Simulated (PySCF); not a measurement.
Choosing a molecule for a target property.

Species are written as SMILES; each is one conformer at its optimised geometry, gas phase, non-relativistic unless stated. Electronic properties by PySCF.

Dipoles, sizes and rotational constants follow the conformer. The torsions of the flexible species, by atom-mapped SMILES:
- `[F:1][CH2:2][C@@H:3]1[O:4][C@@H:5]([F:6])[C@H:7]1[CH2:8][Cl:9]`: F1–C2–C3–O4 64°, C5–C7–C8–Cl9 164°
- `[CH3:1][CH2:2][CH2:3][C@@H:4]1[C@@H:5]([F:6])[O:7][C@@H:8]1[CH2:9][F:10]`: C1–C2–C3–C4 177°, C2–C3–C4–C5 -81°, O7–C8–C9–F10 179°
- `[CH:1]#[C:2][CH2:3][C@@H:4]([CH3:5])[Si@@H:6]([SiH3:7])[O:8][SiH3:9]`: C2–C3–C4–C5 66°, C3–C4–Si6–Si7 -57°
- `[SiH3:1]/[CH:2]=[CH:3]/[Si@@H:4]([O:5][SiH3:6])[CH:7]1[CH2:8][CH2:9]1`: C2–C3–Si4–O5 -2°, C3–Si4–O5–Si6 52°, C3–Si4–C7–C8 -142°
- `[CH:1]#[C:2][C@H:3]1[SiH2:4][C@H:5]([S:6]([CH3:7])(=[O:8])=[O:9])[SiH2:10]1`: Si4–C5–S6–C7 82°
- `[SiH3:1][O:2][CH2:3][c:4]1[cH:5][s:6][cH:7][c:8]1[O:9][SiH3:10]`: Si1–O2–C3–C4 180°, O2–C3–C4–C5 0°, C7–C8–O9–Si10 0°

The conformers of `O[Si@@H](Cc1ccco1)[SiH2]S`, `CC1=C[C@@H](F)CC[C@@H](F)[SiH2]1` and `C#CC(=O)OCS[SiH2]C[SiH3]` aren't listed.

(1) Wanted: HOMO–LUMO gap between 6.4 eV and 7.1 eV (PBE0/pcSseg-1) and HOMO energy above -7.7 eV (PBE0/pcSseg-1), at GFN2-xTB geometries. Which candidate meets both?
A. `FC[C@@H]1O[C@@H](F)[C@H]1CCl`
B. `C(C#C)[C@@H](C)[Si@H](O[SiH3])[SiH3]`
C. `[C@@H]1(CF)[C@H](CCC)[C@@H](F)O1`
D. `[SiH3]/C=C/[Si@@H](O[SiH3])C1CC1`
E. `C#CC(=O)OCS[SiH2]C[SiH3]`
F. `O[Si@@H](Cc1ccco1)[SiH2]S`
G. `CC1=C[C@@H](F)CC[C@@H](F)[SiH2]1`

(2) Wanted: dipole moment between 1.3 D and 3 D (PBE0/pcSseg-1) and smallest rotational constant below 0.48 GHz (GFN2-xTB), at GFN2-xTB geometries. Which candidate meets both?
A. `C#C[C@H]1[SiH2][C@H](S(C)(=O)=O)[SiH2]1`
B. `CCC[C@H]1[C@H](O[C@@H]1F)CF`
C. `c1(CO[SiH3])c(csc1)O[SiH3]`
D. `[SiH3]/C=C/[Si@@H](O[SiH3])C1CC1`
E. `FC[C@@H]1O[C@@H](F)[C@H]1CCl`

## Answers

(1) G. Computed values:
```
                             species  HOMO–LUMO gap  HOMO energy
            C#CC(=O)OCS[SiH2]C[SiH3]        5.57 eV     -7.15 eV
           O[Si@@H](Cc1ccco1)[SiH2]S        6.03 eV     -6.53 eV
    CC1=C[C@@H](F)CC[C@@H](F)[SiH2]1        6.81 eV     -7.29 eV
    [SiH3]/C=C/[Si@@H](O[SiH3])C1CC1        7.04 eV     -7.75 eV
C(C#C)[C@@H](C)[Si@H](O[SiH3])[SiH3]        7.24 eV     -7.61 eV
        FC[C@@H]1O[C@@H](F)[C@H]1CCl        9.00 eV     -8.50 eV
    [C@@H]1(CF)[C@H](CCC)[C@@H](F)O1        9.45 eV     -8.26 eV
```

(2) C. Computed values:
```
                                species  dipole moment  smallest rotational constant
           FC[C@@H]1O[C@@H](F)[C@H]1CCl         0.72 D                     0.714 GHz
       [SiH3]/C=C/[Si@@H](O[SiH3])C1CC1         0.88 D                     0.442 GHz
             c1(CO[SiH3])c(csc1)O[SiH3]         1.70 D                     0.330 GHz
            CCC[C@H]1[C@H](O[C@@H]1F)CF         1.96 D                     0.605 GHz
C#C[C@H]1[SiH2][C@H](S(C)(=O)=O)[SiH2]1         3.75 D                     0.512 GHz
```

Time and hardware: 9 timed runs behind this (PBE0/pcSseg-1 NMR shielding; inputs of 16 to 23 atoms) took 63 s to 2.3 min of wall time each (median 1.8 min), on one thread of Arm Neoverse N1 or Arm Neoverse V2. The hosts were shared with other jobs, which can slow a run.
